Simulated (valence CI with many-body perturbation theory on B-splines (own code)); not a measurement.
# Level structure of Ds29+

Level of theory: valence CI with perturbative core correlation (CI+MBPT): three valence electrons over a frozen Dirac-Fock core [Xe] 4f14 5d10, radial functions for each j: 7 s, 7 p, 7 d, 7 f, 4 g, 2 h, with the one-electron correlation potential Σ1, the two-electron term Σ2, the three-electron term Σ3, Breit, model QED; selected CI, second order for the rest, scaled by the run's own slope (own B-spline code, finite nucleus).

No measured spectrum was set against this ion. As an estimate, large intervals hold to a few tenths of a per cent, small ones and those within an open d or f shell to about a per cent. Excitations out of the core, of the other parity, are not computed and may begin above about 154 eV (a cautious bound); beyond it only levels of the ground parity were kept, without lifetimes. The start configuration was taken from a lighter ion of the sequence.

Levels 136 to 178 of 178, with energies above the lowest level, (5f5/2^3) J=9/2. "Leading %" is the weight of the configuration and term that name the level; weights of strongly mixed levels are sums over their largest components and can fall short. In the jj column 3d3/2^4 stands for four electrons in 3d with j = 3/2. Lifetimes count E1, E2, E3, M1 and M2 decay at the calculated energies, and are blank where another channel may lead or the interval is too uncertain; long ones can be off by a factor of two.

```csv
No.,Configuration,Term,J,E (cm⁻¹),Leading %,Leading jj,Lifetime
136,5f2 6p,2D°,5/2,1175200,42,5f5/2 5f7/2 6p3/2 (94 %),3.57 ps
137,5f2 6p,4D°,5/2,1178000,51,5f5/2 5f7/2 6p3/2 (98 %),3.53 ps
138,5f2 6p,2H°,9/2,1180600,48,5f5/2 5f7/2 6p3/2 (80 %),3.42 ps
139,5f 6s 6p,2F,5/2,1182200,64,5f5/2 6s 6p3/2 (94 %),2.52 ps
140,5f2 6p,2D°,3/2,1182600,51,5f5/2 5f7/2 6p3/2 (92 %),3.57 ps
141,5f2 6p,2P°,1/2,1191600,59,5f5/2 5f7/2 6p3/2 (88 %),3.56 ps
142,5f 6s 6p,2G,7/2,1193300,70,5f5/2 6s 6p3/2 (98 %),2.45 ps
143,5f2 6p,4H°,13/2,1196000,45,5f7/2^2 6p3/2 (95 %),3.60 ps
144,5f 6s 6p,2D,3/2,1198800,68,5f5/2 6s 6p3/2 (95 %),2.43 ps
145,5f2 6p,2H°,11/2,1200400,49,5f7/2^2 6p3/2 (95 %),3.61 ps
146,5f2 6p,4F°,9/2,1201600,37,5f7/2^2 6p3/2 (88 %),3.54 ps
147,5f2 6p,2F°,5/2,1204700,40,5f7/2^2 6p3/2 (98 %),3.48 ps
148,5f2 6p,2H°,11/2,1207100,43,5f7/2^2 6p3/2 (94 %),3.55 ps
149,5f 6s 6p,4G,11/2,1208200,100,5f7/2 6s 6p3/2 (100 %),32.2 ns
150,5f 6s 6p,4F,9/2,1208700,54,5f7/2 6s 6p3/2 (95 %),149 ps
151,5f 6s 6p,2F,7/2,1209100,36,5f7/2 6s 6p3/2 (99 %),128 ps
152,5f2 6p,2K°,15/2,1209200,57,5f7/2^2 6p3/2 (79 %),3.73 ps
153,5f2 6p,2F°,7/2,1210200,52,5f7/2^2 6p3/2 (98 %),3.56 ps
154,5f 6s 6p,2F,5/2,1220600,41,5f7/2 6s 6p3/2 (95 %),33.2 ps
155,5f2 6p,2P°,1/2,1223300,72,5f7/2^2 6p3/2 (88 %),3.55 ps
156,5f2 6p,2G°,9/2,1227500,42,5f7/2^2 6p3/2 (90 %),3.44 ps
157,5f2 6p,2F°,7/2,1229300,48,5f7/2^2 6p3/2 (98 %),3.59 ps
158,5f2 6p,2P°,3/2,1234700,49,5f7/2^2 6p3/2 (88 %),3.71 ps
159,5f 6s 6p,2D,3/2,1235800,86,5f7/2 6s 6p3/2 (95 %),46.0 ps
160,5f2 6p,2D°,5/2,1241000,54,5f7/2^2 6p3/2 (98 %),
161,6s2 6p,2P°,3/2,1253300,66,6s^2 6p3/2 (66 %),
162,5f2 6p,2P°,3/2,1293600,54,5f7/2^2 6p3/2 (66 %),
163,5f 6p2,2G°,7/2,1540200,53,5f5/2 6p1/2 6p3/2 (98 %),
164,5f 6p2,4G°,5/2,1540800,47,5f5/2 6p1/2 6p3/2 (100 %),
165,5f 6p2,4F°,3/2,1551400,59,5f5/2 6p1/2 6p3/2 (100 %),
166,5f 6p2,2F°,5/2,1557600,61,5f5/2 6p1/2 6p3/2 (97 %),
167,5f 6p2,2H°,9/2,1558200,56,5f5/2 6p1/2 6p3/2 (96 %),
168,5f 6p2,2F°,7/2,1564400,36,5f5/2 6p1/2 6p3/2 (96 %),
169,5f 6p2,2D°,3/2,1568400,56,5f5/2 6p1/2 6p3/2 (97 %),
170,5f 6p2,2P°,1/2,1576100,62,5f5/2 6p1/2 6p3/2 (97 %),
171,5f 6p2,4D°,7/2,1610300,48,5f7/2 6p1/2 6p3/2 (97 %),
172,5f 6p2,2D°,5/2,1613000,50,5f7/2 6p1/2 6p3/2 (98 %),
173,5f 6p2,4G°,9/2,1613200,42,5f7/2 6p1/2 6p3/2 (99 %),
174,5f 6p2,2F°,7/2,1619400,67,5f7/2 6p1/2 6p3/2 (97 %),
175,5f 6p2,2G°,9/2,1620600,70,5f7/2 6p1/2 6p3/2 (96 %),
176,5f 6p2,2H°,11/2,1626100,63,5f7/2 6p1/2 6p3/2 (97 %),
177,5f 6p2,2P°,3/2,1637300,54,5f7/2 6p1/2 6p3/2 (97 %),
178,5f 6p2,2F°,5/2,1638100,50,5f7/2 6p1/2 6p3/2 (98 %),
```

Where two levels of one J and parity lie close, their mixing, g and order are uncertain.

Cost: the run behind this took 95 s (wall time) on one thread of Intel Xeon at 2.3 GHz. The host was shared with other jobs, which can slow a run.
